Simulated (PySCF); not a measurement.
Spinor energies of Cf(53+) (californium, charge +53)

Start: [Kr] 4d9; 4d3/2 filled at m_j = -1/2, +1/2, +3/2; 4d5/2 filled at m_j = -5/2, -3/2, -1/2, +1/2, +3/2, +5/2. Calculated with PySCF 2.14 in an uncontracted even-tempered set (16 s from 8.3 bohr⁻², ratio 2.8; 14 p from 11 bohr⁻², ratio 2.8; 9 d from 11 bohr⁻², ratio 2.8; 3 f from 46 bohr⁻², ratio 3): generalised Hartree-Fock with the X2C-1e Hamiltonian and a Gaussian nucleus; one run each with spin-orbit coupling (SO) screened by Boettger's factors, then bare. This is a chosen level, not necessarily the ground level.

| spinor shell | electrons | ε, screened SO (eV) | ε, bare SO (eV) | weight of nominal j (bare SO) | rms radius, bare SO (bohr) |
| --- | --- | --- | --- | --- | --- |
| 1s1/2 | 2 | -138442.6 | -138436.5 | 1.000 | 0.0138 |
| 2s1/2 | 2 | -28893.7 | -28891.7 | 1.000 | 0.0561 |
| 2p1/2 | 2 | -27993.2 | -28108.2 | 1.000 | 0.0465 |
| 2p3/2 | 4 | -22734.3 | -22708.5 | 1.000 | 0.0571 |
| 3s1/2 | 2 | -9492.8 | -9492.3 | 1.000 | 0.142 |
| 3p1/2 | 2 | -9087.1 | -9113.9 | 1.000 | 0.134 |
| 3p3/2 | 4 | -7816.1 | -7809.7 | 1.000 | 0.155 |
| 3d3/2 | 4 | -7204.0 | -7222.0 | 1.000 | 0.133 |
| 3d5/2 | 6 | -6957.3 | -6946.4 | 1.000 | 0.138 |
| 4s1/2 | 2 | -4215.3 | -4215.1 | 1.000 | 0.295 |
| 4p1/2 | 2 | -4026.4 | -4035.0 | 1.000 | 0.292 |
| 4p3/2 | 4 | -3618.2 | -3616.1 | 1.000 | 0.329 |
| 4d3/2 | 3 | -3346.9 | -3352.7 | 1.000 | 0.309 |
| 4d5/2 | 6 | -3267.1 | -3263.7 | 1.000 | 0.320 |

| quantity | screened SO | bare SO |
| --- | --- | --- |
| E (hartree) | -31014.82031 | -31021.60619 |
| M_J | 3/2 | 3/2 |
| ⟨J²⟩ | 3.750 | 3.750 |
| ⟨L²⟩ | 6.318 | 6.336 |
| ⟨S²⟩ | 1.067 | 1.086 |

Each row is a mean over spinors that exchange with the open shell spreads, by up to 18.532 eV (4p1/2).

Breit and QED terms are absent; they matter most for the inner s and p1/2 levels.

Densities and radii are taken from the X2C orbitals without a picture-change correction, which distorts them close to the nucleus.
